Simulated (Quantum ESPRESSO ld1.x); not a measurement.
Problem. All-electron atom: U73+ in [Ar] 3d1. All-electron calculation, scalar-relativistic Kohn-Sham, LDA (Slater exchange, Perdew-Zunger correlation), spin-polarised, spherical densities, point nucleus; open shells are filled with parallel spins first. Program: ld1.x of Quantum ESPRESSO 7.5. Some entries of the table are withheld. Estimate them.

orbital  occ.  eigenvalue (eV)  r(max) (bohr)  <r^2> (bohr^2)
1s up       1          -122197         0.0081       0.0002614
1s down     1          -122197         0.0081       0.0002614
2s up       1         -27715.0          0.048        0.003853
2s down     1         -27707.7          0.048        0.003851
2p up       3         -24055.9            (1)        0.003428
2p down     3         -24049.5            (2)        0.003426
3s up       1         -10796.1            (3)         0.02247
3s down     1         -10787.1            (4)         0.02249
3p up       3         -9749.36          0.134         0.02333
3p down     3         -9740.56          0.134         0.02335
3d up       1         -9003.95          0.107         0.01853
3d down     0         -8992.95          0.107         0.01855

Solution. 
(1) 2p up r(max) (bohr): 0.041
(2) 2p down r(max) (bohr): 0.041
(3) 3s up r(max) (bohr): 0.132
(4) 3s down r(max) (bohr): 0.132

The run behind this needed 0.65 s of wall time on one thread (processor not recorded).
